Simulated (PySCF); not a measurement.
Ge(Cl)(Me)(OH)2 (CH5ClGeO2), SMILES [CH3][Ge]([OH])([OH])[Cl].

The structure is a stationary point at B3LYP-D3(BJ)/def2-SVP. The structure was generated by enumeration, and PubChem lists no compound with its InChIKey, so it may never have been made. Other conformers were not sampled.

Two levels are set side by side: PBE/def2-TZVP (PySCF) and CAM-B3LYP/def2-TZVP (PySCF). Same geometry, gas phase. Differences are taken from unrounded values.

```
quantity                     CAM-B3LYP    PBE  PBE minus CAM-B3LYP
---------------------------  ---------  -----  -------------------
orbital gap (eV)                 11.14   6.16                -4.98
highest occupied level (eV)     -10.31  -7.23                 3.08
lowest empty level (eV)           0.83  -1.07                -1.91
dipole moment (D)                 0.75   0.76                 0.01
mean polarisability (bohr³)       57.8   60.9                  3.1
```

PBE's occupied levels lie high since its potential decays too fast outside the molecule; exact exchange lowers them and widens the gap. PBE's more diffuse valence density responds more strongly to a field. Differences between two approximate levels are no errors against the true value.

Rough cost on one machine, each run with all the roots and properties that it gave: CAM-B3LYP against PBE within a factor of 2.
